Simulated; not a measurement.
The same hydrogenolysis along the group C, Si, Ge.

Calculated with an electronic-structure code (gas phase, PBE0-D4/def2-TZVP geometries, no zero-point term in ΔE). CBS: MP2 limit from def2 TZ/QZ plus the TZ coupled-cluster correction, frozen cores. This one scheme is used for every species. For Ge outer-core shells are correlated without core-valence functions, which leaves a few kJ/mol of doubt a bond. Scalar relativity is left out up to krypton. Each species was taken in one conformer, which may not be the lowest.

```tsv
reaction	CCSD(T)/CBS(def2) (kcal/mol)
`OC(O)F` + H₂ → `OCO` + H–F	-11.8
`O[SiH](O)F` + H₂ → `O[SiH2]O` + H–F	?
`[OH][GeH]([OH])[F]` + H₂ → `[OH][GeH2][OH]` + H–F	15.3
```

Q: Fill in the missing values. (An estimate is asked.)

A: The calculation gave: `O[SiH](O)F` + H₂ → `O[SiH2]O` + H–F: +34.5 kcal/mol.

Largest T1 diagnostic: 0.012, for `[OH][GeH]([OH])[F]`.

Wall-clock times of runs on species here: PBE0-D4/def2-TZVP vibrational analysis (7 runs), 0.15 to 80 s each. They ran on 2 to 4 threads of Arm Neoverse V1 (where recorded). Some shared hosts; development build.
